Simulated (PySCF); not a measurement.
## Structure revision by computed shifts

A compound C4H8N2Si2 gives the data below (simulated from a calculation) and was assigned the structure `CN[SiH2]C#C[SiH2]C#N`.

13C{1H} NMR (computed): δ 124.6 (C), 103.8 (CH), 89.1 (C), 33.0 (CH3).

1H NMR (300 MHz, computed): δ 3.54 (s, 3H), 3.04 (s, 3H), 2.18 (s, 1H), 0.33 (br s, 1H).

Theoretical values (PySCF 2.14.0 with density-fitted response routines): GIAO PBE0/pcSseg-1 shieldings, GFN2-xTB geometry. In vacuum, single conformer, relativity neglected, fast rotation and ring inversion assumed for equivalent nuclei.

δ = σ(ref) − σ, references computed at the same level: 1H and 13C against TMS.

Question: Compare with the shifts computed for the proposed structure, pairing carbons in order of shift.

Answer: Structure with atom numbers: `[CH3:1][NH:2][SiH2:3][C:4]#[C:5][SiH2:6][C:7]#[N:8]`; H(Xn) means a hydrogen on atom n.

```csv
atom,computed for proposal,given list,difference
C4,124.2,124.6,-0.4
C7,121.5,103.8,+17.7
C5,104.3,89.1,+15.2
C1,31.8,33.0,-1.2
```

The rms difference is 11.6 ppm and the largest +17.7 ppm at C7 (nitrile carbon). The carbon types in order of shift don't match either: C, C, C, CH3 for the proposal against C, CH, C, CH3 in the data. The proposal doesn't fit.

Question: Which isomer fits?

Answer: `C#C[Si@]([SiH3])(C#N)NC`.

Carbon types of the structure: 2 × C, 1 × CH, 1 × CH3, leaving 4 H on heteroatoms. δC 124.6: nitrile carbon; typical of a nitrile. δC 103.8: terminal alkyne carbon; the triple bond shields along its axis, which puts it between sp3 and sp2 carbons. δC 89.1: alkyne carbon; sp carbons lie upfield of alkene carbons because the cylindrical π system leaves one tensor component strongly shielded. δH 3.04: hydrogen on a methyl carbon bonded to N; its carbon carries N, which withdraws density.

Other isomers checked: CC#C[SiH2][Si@@H](N)C#N (rms 16.9 ppm); N#C[C@@H]1C=C1N([SiH3])[SiH3] (rms 19.9 ppm).

The shifts were computed for this structure.

The OH or NH signal is concentration- and solvent-dependent in practice; the value given is the gas-phase one. Shifts are as computed. Against solution values, carbons near 30 ppm lie about +3 ppm off and those near 130 ppm about +5 ppm. Of 1309 compounds with measured shifts, 239 miss one by over three times the rms of a fit or turn the order of signals round; such compounds aren't used in these exercises. Multiplicities follow the n + 1 count of equivalent neighbours, as no J values were calculated; m marks all less simple cases, F and P coupling included.

Time and hardware: 4 timed runs behind this (PBE0/pcSseg-1 NMR shielding; inputs of 16 atoms) took 32 to 70 s of wall time each, on one thread of Arm Neoverse N1 or Arm Neoverse V1. The hosts were shared with other jobs, which can slow a run.
